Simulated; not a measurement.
C₃H₈ClNSi (`C=CN(C)[SiH2]Cl`). Total charge 0; spin multiplicity 1.

```xyz
14

C     0.1055    0.6675    2.0835
C    -0.5346    0.0668    1.0798
N    -0.0187   -0.2295   -0.1710
C     1.3495    0.1605   -0.4341
Si   -1.0288   -0.7593   -1.4523
Cl   -1.7294    0.7845   -2.6278
H     1.1270    1.0155    2.0087
H    -0.4067    0.8200    3.0229
H    -1.5644   -0.2531    1.2145
H     1.6417   -0.1613   -1.4348
H     1.4763    1.2468   -0.3697
H     2.0249   -0.3076    0.2891
H    -0.2364   -1.6248   -2.3508
H    -2.2058   -1.4261   -0.8580
```

**Question.** What are the harmonic wavenumbers in cm⁻¹ at PBE0-D4/def2-TZVP (finite differences of forces, unscaled)? (Estimate.)

**Answer.** The program gave: 48, 85, 197, 238, 249, 319, 332, 473, 544, 617, 710, 726, 766, 840, 887, 928, 1001, 1016, 1067, 1142, 1259, 1295, 1360, 1436, 1466, 1474, 1515, 1703, 2258, 2273, 3025, 3084, 3132, 3171, 3190, 3276.

**Question.** Is this a minimum?

**Answer.** Yes, all 36 modes are real.

**Question.** Give the ideal-gas thermochemistry at 298.15 K and 1 bar (rigid rotor, harmonic oscillator; point group C1, symmetry number 1).

**Answer.** Zero-point energy 281.7 kJ/mol; H(298) − E = 305.2 kJ/mol; entropy 372.7 J/(mol·K), of which translation 168.7, rotation 118.8, vibration 85.2; G(298) − E = 194.1 kJ/mol. Modes under 100 cm⁻¹ are hindered rotations or soft bends, so the harmonic entropy is rough.

**Question.** And at 400, 500, 600, 800 and 1000 K?

**Answer.** 
```
T (K)  H − E (kJ/mol)  S (J/mol/K)  G − E (kJ/mol)
  400           319.5        413.7           154.0
  500           336.2        450.9           110.8
  600           355.2        485.4            63.9
  800           398.2        547.1           -39.5
 1000           446.6        601.0          -154.4
```

**Question.** Rotational constants (cm⁻¹)?

**Answer.** 0.1453, 0.03972, 0.03809.

Wall times of runs on this molecule (14 atoms): PBE0-D4/def2-TZVP relaxation, 14 s; PBE0-D4/def2-TZVP vibrational analysis, 2 min. They ran on one NVIDIA H100 GPU, with 2 threads (processor not recorded). Some GPUs were shared with other jobs. The program was a development build.
